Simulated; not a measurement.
Reactions of CH5InO3, SMILES `C[O][In]([OH])[OH]`.

Gas-phase electronic energies from the program, PBE0-D4/def2-TZVP geometries. CBS: MP2 limit from def2 TZ/QZ plus the TZ coupled-cluster correction, frozen cores. Functionals use def2-TZVPP. def2 core potentials past Kr. For Br, Ge, In, Sn outer-core shells are correlated without core-valence functions, which leaves a few kJ/mol of doubt a bond. Scalar relativity is left out up to krypton. Each species was taken in one conformer, which may not be the lowest.

```tsv
reaction	PBE0-D4 (kcal/mol)	CCSD/CBS(def2) (kcal/mol)	CCSD(T)/CBS(def2) (kcal/mol)
`C[O][In]([OH])[OH]` + `CC(C)OB(N)N` → `C[O][In]([OH])[O]C(C)C` + `NB(N)O`	-0.2	-0.5	-0.9
`C[O][In]([OH])[OH]` + `OC1(F)C=C1` → `COC1(F)C=C1` + `[OH][In]([OH])[OH]`	-4.6	-4.9	-5.1
`C[O][In]([OH])[OH]` + `[NH2][Al]([NH2])[O][SiH3]` → `[OH][In]([OH])[O][SiH3]` + `C[O][Al]([NH2])[NH2]`	2.7	2.5	2.5
`C[O][In]([OH])[OH]` + `S[S][GeH3]` → `CS[S][GeH3]` + `[OH][In]([OH])[OH]`	-16.7	-16.3	-16.9
`C[O][In]([OH])[OH]` + `C[O][GeH]([SH])[Cl]` → `C[O][In]([OH])[SH]` + `C[O][GeH]([OH])[Cl]`	-13.7	-14.1	-13.4
`C[O][In]([OH])[OH]` + `[Br][Al]([Br])[Br]` → `C[O][In]([OH])[Br]` + `[OH][Al]([Br])[Br]`	-21.7	-21.6	-21.0
`C[O][In]([OH])[OH]` + `[SH][SnH2][SH]` → `[OH][In]([OH])[SH]` + `C[O][SnH2][SH]`	-6.9	-7.0	-6.8
```

Largest T1 diagnostic: 0.017, for `[OH][In]([OH])[OH]`.

Wall-clock times of runs on species here (4 to 19 atoms): PBE0-D4/def2-TZVPP single point (21 runs), 1.8 to 23 s each on 2 to 4 threads, plus one NVIDIA H100 GPU for 2 of the runs; PBE0-D4/def2-TZVP vibrational analysis (13 runs), 67 s to 4.6 min each on 2 to 4 threads. They ran on various AMD EPYC, Arm Neoverse and Intel Xeon processors (where recorded). Some hosts and some GPUs were shared, so the times are rough. The program was a development build.
